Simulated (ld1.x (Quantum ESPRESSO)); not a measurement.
**Building the PAW potential for rubidium (Rb) (revPBE, scalar-relativistic).**

- Element: rubidium (Rb)
- Generator: ld1.x (Quantum ESPRESSO) 7.5
- Type: PAW
- Functional: revPBE
- Relativity: scalar-relativistic
- Frozen core: [Kr]
- Valence charge: 1
- Reference configuration: 4d0 5s0.75 5p0 (charge +0.25)
- Partial waves: 5s (bound): rcut 3.70, rcutus 4.15 bohr; 5s channel at 2.5 Ry: rcut 3.70, rcutus 4.15 bohr; 5p (bound, empty): rcut 2.80, rcutus 3.75 bohr; 5p channel at 3.35 Ry: rcut 2.80, rcutus 3.75 bohr; 4d (bound, empty): rcut 3.10, rcutus 4.30 bohr; 4d channel at 2.7 Ry: rcut 3.10, rcutus 4.30 bohr
- Local potential: all-electron potential smoothed inside 2.95 bohr (lloc = -2)
- Core correction: Bessel-smoothed model core, default radius (core density twice the valence density)
- Augmentation charge: PSQ, inside the norm-conserving radii

(1) Does this generation succeed?

Answers

(1) No. ld1.x (Quantum ESPRESSO) 7.5 stopped with "new_paw_hamiltonian: negative rho": the spherical valence density built from the smooth waves and the augmentation charge turned negative at some radius.

The run behind this lasted 0.18 s of wall time on one thread (processor not recorded).
